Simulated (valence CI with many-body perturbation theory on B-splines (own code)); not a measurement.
**Ds LXXX: E2, M1 decay**

Calculated by configuration interaction combined with many-body perturbation theory (CI+MBPT): three valence electrons over a frozen Dirac-Fock core [Ar] 3d10, a basis of 11 s, 11 p, 9 d, 7 f, 5 g, 2 h, 1 i functions for each j, with the one-electron correlation potential Σ1 (screened to all orders), the two-electron term Σ2, the three-electron term Σ3, Breit, model QED; selected single and double excitations, second order for the rest (own B-spline code, finite nucleus).

The last digits are not significant, and no measured levels were compared; by estimate large intervals hold to a few tenths of a per cent, small ones and those within an open d or f shell to about a per cent.

Lines 1 to 13 of 13 in falling wavelength, among levels below 191.84 Ry, chosen from the decays that carry over 1 % of a level's rate. Wavelengths and rates use the calculated energies. Electric multipoles are in the length gauge, E1 and E2 with the static RPA response of the core. S is in atomic units (e²a₀⁴ for E2 and M2, e²a₀⁶ for E3), for M1 in squared Bohr magnetons. Weak lines are less certain than strong ones. Lines between different terms over intervals too small for the method are left out, as are lines whose strength nearly cancels.

Levels are named by their leading jj configuration (3d3/2^4 stands for four electrons in 3d with j = 3/2), which in mixed levels can hold well under half, so a name can repeat and another be missing. Letters in brackets count levels of one name in rising energy.

| λ vac (Å) | Upper | Lower | Type | A (s⁻¹) | S (a.u.) |
| --- | --- | --- | --- | --- | --- |
| 15.01 | (4s 4p3/2 4d5/2) J=9/2 | (4s 4p1/2 4d5/2) J=5/2 [b] | E2 | 6.07e+07 | 4.13e-04 |
| 14.83 | (4s 4p3/2 4d5/2) J=9/2 | (4s 4p1/2 4d5/2) J=7/2 | M1 | 2.54e+09 | 3.07e+00 |
| 14.83 | (4s 4p3/2 4d5/2) J=9/2 | (4s 4p1/2 4d5/2) J=7/2 | E2 | 3.29e+08 | 2.11e-03 |
| 14.61 | (4s 4p3/2 4d5/2) J=9/2 | (4s 4p1/2 4d5/2) J=5/2 [a] | E2 | 6.36e+08 | 3.78e-03 |
| 14.48 | (4s 4p1/2 4p3/2) J=5/2 | (4s 4p1/2^2) J=1/2 | E2 | 8.68e+08 | 2.96e-03 |
| 14.31 | (4s^2 4p3/2) J=3/2 | (4s^2 4p1/2) J=1/2 | M1 | 2.59e+09 | 1.13e+00 |
| 14.31 | (4s^2 4p3/2) J=3/2 | (4s^2 4p1/2) J=1/2 | E2 | 1.11e+09 | 2.39e-03 |
| 9.212 | (4s 4p1/2 4d3/2) J=5/2 | (4s^2 4p1/2) J=1/2 | E2 | 7.57e+09 | 2.69e-03 |
| 9.123 | (4p1/2^2 4d3/2) J=3/2 | (4s 4p1/2^2) J=1/2 | E2 | 1.22e+10 | 2.75e-03 |
| 8.128 | (4s 4p1/2 4d5/2) J=5/2 [b] | (4s^2 4p1/2) J=1/2 | E2 | 2.12e+10 | 4.04e-03 |
| 7.674 | (4s 4p1/2 4f5/2) J=5/2 [b] | (4s 4p1/2^2) J=1/2 | E2 | 2.12e+10 | 3.02e-03 |
| 7.670 | (4s 4p1/2 4f5/2) J=3/2 | (4s 4p1/2^2) J=1/2 | E2 | 2.11e+10 | 2.00e-03 |
| 7.649 | (4s^2 4f5/2) J=5/2 | (4s^2 4p1/2) J=1/2 | E2 | 2.09e+10 | 2.93e-03 |

Cost: the run behind this took 2 min on one thread of Arm Neoverse V1. The host was shared with other jobs.
